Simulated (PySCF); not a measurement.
A survey of $^{15}$N NMR shifts

[PySCF 2.14: GFN2-xTB structure; σ from GIAO-PBE0/pcSseg-1; non-relativistic Hamiltonian; rapidly exchanging positions averaged; in vacuum; single conformer]

Shieldings were converted by a linear fit to measured shifts: $^{15}$N: δ = -148.07 − 0.921σ (rms 6.3 ppm, 71 shifts vs CH3NO2, solution or neat liquid). A few per cent of atoms miss by over 2 rms, more outside the fitted compound classes.

(1) Give the $^{15}$N shifts of `C#C[C@H](C#N)CCN`, `Cc1noc(OC(F)(F)F)n1`, `C=C/C=N\N=C\C=C`.

(2) Order these by $^{15}$N shift, lowest first.
A. C/C(F)=C\C#N
B. CSc1ccpcn1
C. NC[SiH]1OCCCO1
D. CS[SiH2]NC(C)C

## Answers

(1) 
```json
{"compound": "[CH:1]#[C:2][C@H:3]([C:4]#[N:5])[CH2:6][CH2:7][NH2:8]", "environment": "N5: nitrile nitrogen", "δ (ppm)": "-119.0"}
{"compound": "[CH:1]#[C:2][C@H:3]([C:4]#[N:5])[CH2:6][CH2:7][NH2:8]", "environment": "N8: amine nitrogen", "δ (ppm)": "-362.4"}
{"compound": "[CH3:1][c:2]1[n:3][o:4][c:5]([O:6][C:7]([F:8])([F:9])[F:10])[n:11]1", "environment": "N3: pyridine-type nitrogen of an azole", "δ (ppm)": "-41.1"}
{"compound": "[CH3:1][c:2]1[n:3][o:4][c:5]([O:6][C:7]([F:8])([F:9])[F:10])[n:11]1", "environment": "N11: pyridine-type nitrogen of an azole", "δ (ppm)": "-166.0"}
{"compound": "[CH2:1]=[CH:2]/[CH:3]=[N:4]\\[N:5]=[CH:6]\\[CH:7]=[CH2:8]", "environment": "N5: imine nitrogen", "δ (ppm)": "-25.9"}
{"compound": "[CH2:1]=[CH:2]/[CH:3]=[N:4]\\[N:5]=[CH:6]\\[CH:7]=[CH2:8]", "environment": "N4: imine nitrogen", "δ (ppm)": "-39.3"}
```

(2) C (-381.6 ppm, amine nitrogen), D (-339.1 ppm, nitrogen bonded to C, Si, H), A (-93.4 ppm, nitrile nitrogen), B (-66.1 ppm, pyridine-type ring nitrogen).

Timing: 7 timed runs behind this (PBE0/pcSseg-1 NMR shielding; inputs of 10 to 20 atoms) needed 22 to 69 s of wall time each (median 32 s), on one thread of various Arm Neoverse processors (where recorded). Some hosts were shared with other jobs.
